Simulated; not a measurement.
HBO, SMILES `B=O` (charge 0, multiplicity 1).

Z-matrix (Å, degrees):
```
B
O 1 1.1990
H 1 1.1680 2 180.00
```
Charge 0, multiplicity 1.

Question: Give the natural occupations of the active orbitals, the CASSCF energy and the corrected energy for frozen-core SC-NEVPT2@CASSCF(2e,2o)/cc-pVTZ // B3LYP-D3(BJ)/def2-TZVP.

Answer: 
- natural occupations = 1.96, 0.04
- CASSCF energy = -100.2262 Ha
- corrected energy = -100.5353 Ha
